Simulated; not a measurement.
Reactions of `C[NH][InH][Cl]`.

Gas-phase electronic energies from the program, PBE0-D4/def2-TZVP geometries. CCSD(T)/CBS is the MP2 limit (def2-TZVPP, def2-QZVPP) plus CCSD(T) − MP2 in def2-TZVPP, frozen cores. This one scheme is used for every species. DFT in def2-TZVPP. Elements past krypton have def2 core potentials. For Br, In, Se outer-core shells are correlated without core-valence functions, which leaves a few kJ/mol of doubt a bond. Scalar relativity is left out up to krypton. One conformer a species, not always the lowest.

```
                                                                       reaction  B2PLYP (kJ/mol)  CCSD/CBS(def2) (kJ/mol)  PBE0-D4 (kJ/mol)  CCSD(T)/CBS(def2) (kJ/mol)
                                      `C[NH][InH][Cl]` → `[CH3][In]([NH2])[Cl]`              -71                      -72               -67                         -73
                    `C[NH][InH][Cl]` + `CC(C)N` → `CC(C)[NH][InH][Cl]` + CH₃NH₂                0                       -3                -2                          -4
                                  `C[NH][InH][Cl]` + H₂ → `[Cl][InH2]` + CH₃NH₂               -6                       -3               -11                           5
                                    `C[NH][InH][Cl]` + H₂ → `C[NH][InH2]` + HCl              106                      109               105                         112
`C[NH][InH][Cl]` + `[NH2][AlH][Br]` → `[CH3][Al]([NH2])[Br]` + `[NH2][InH][Cl]`              -88                      -88               -88                         -88
                        `C[NH][InH][Cl]` + `C[SeH]` → `C[Se][InH][Cl]` + CH₃NH₂              -96                      -97              -103                         -96
                                        `C[NH][InH][Cl]` → `[Cl][InH2]` + `C=N`              131                      143               148                         146
                            `C[NH][InH][Cl]` + CH₃OH → `C[O][InH][Cl]` + CH₃NH₂              -16                      -12               -13                         -12
```

Largest T1 diagnostic: 0.016, for `C[NH][InH2]`.

Wall times of runs on species here (2 to 15 atoms): PBE0-D4/def2-TZVPP single point (17 runs), 0.05 to 12 s each on 2 to 4 threads, plus one NVIDIA H100 GPU for one of the runs; PBE0-D4/def2-TZVP relaxation (17 runs), 0.15 to 61 s each on 2 to 4 threads, plus one NVIDIA H100 GPU for one of the runs; MP2/def2-QZVPP single point (11 runs), 4.9 to 21 s each on 2 to 4 threads, plus one NVIDIA H100 GPU for one of the runs; PBE0-D4/def2-TZVP vibrational analysis (16 runs), 0.15 s to 2.7 min each on 2 to 4 threads. They ran on various AMD EPYC, Arm Neoverse and Intel Xeon processors (where recorded). Some hosts and some GPUs were shared with other jobs. The program was a development build.
